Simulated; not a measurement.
Reactions of BClH6SiSn, SMILES `B[SiH](Cl)[SnH3]`.

Calculated with an electronic-structure code (gas phase, PBE0-D4/def2-TZVP geometries, no zero-point term in ΔE). CCSD(T)/CBS is the MP2 limit (def2-TZVPP, def2-QZVPP) plus CCSD(T) − MP2 in def2-TZVPP, frozen cores. This one scheme is used for every species. Functionals use def2-TZVPP. B3LYP here is the variant with VWN-RPA as its local correlation; programs differ in this. Elements past krypton have def2 core potentials. For As, Sn outer-core shells are correlated without core-valence functions, which leaves a few kJ/mol of doubt a bond. Scalar relativity is left out up to krypton. One conformer a species, not always the lowest.

```tsv
reaction	CCSD(T)/CBS(def2) (kJ/mol)
`B[SiH](Cl)[SnH3]` + `O[SiH2][SiH3]` → `[SiH3][SiH2][O][SnH3]` + `B[SiH2]Cl`	-4
`B[SiH](Cl)[SnH3]` + `BN` → `B[SiH](Cl)BN` + `[SnH4]`	?
`B[SiH](Cl)[SnH3]` + `CN[SiH2][SiH3]` → `BN(C)[SiH2][SiH3]` + `Cl[SiH2][SnH3]`	-164
`B[SiH](Cl)[SnH3]` + `NBN` → `[NH2][SnH3]` + `B[SiH](Cl)BN`	?
`B[SiH](Cl)[SnH3]` + `CB(N)N` → `BNB(C)N` + `Cl[SiH2][SnH3]`	-143
`B[SiH](Cl)[SnH3]` + `C1C[SiH2]1` → `[SnH3][CH]1C[SiH2]1` + `B[SiH2]Cl`	39
`B[SiH](Cl)[SnH3]` + `[AsH3]` → `B[AsH2]` + `Cl[SiH2][SnH3]`	-35
`B[SiH](Cl)[SnH3]` + `NC(=O)S` → `BNC(=O)S` + `Cl[SiH2][SnH3]`	-137
`B[SiH](Cl)[SnH3]` + `N=C=O` → `O=C=[N][SnH3]` + `B[SiH2]Cl`	?
`B[SiH](Cl)[SnH3]` + H–F → `[F][SnH3]` + `B[SiH2]Cl`	-14
```

**Question.** Fill in the missing values. (Estimate.)

**Answer.** The program gave: `B[SiH](Cl)[SnH3]` + `BN` → `B[SiH](Cl)BN` + `[SnH4]`: +39.5 kJ/mol; `B[SiH](Cl)[SnH3]` + `NBN` → `[NH2][SnH3]` + `B[SiH](Cl)BN`: +135.0 kJ/mol; `B[SiH](Cl)[SnH3]` + `N=C=O` → `O=C=[N][SnH3]` + `B[SiH2]Cl`: -12.7 kJ/mol.

Largest T1 diagnostic: 0.018, for `N=C=O`.

Wall-clock times of runs on species here (2 to 15 atoms): PBE0-D4/def2-TZVPP single point (24 runs), 0.15 to 4.6 s each; PBE0-D4/def2-TZVP vibrational analysis (22 runs), 1.2 s to 5.3 min each. They ran on 2 to 4 threads of various AMD EPYC, Arm Neoverse and Intel Xeon processors (where recorded). Some hosts were shared, so the times are rough. The program was a development build.
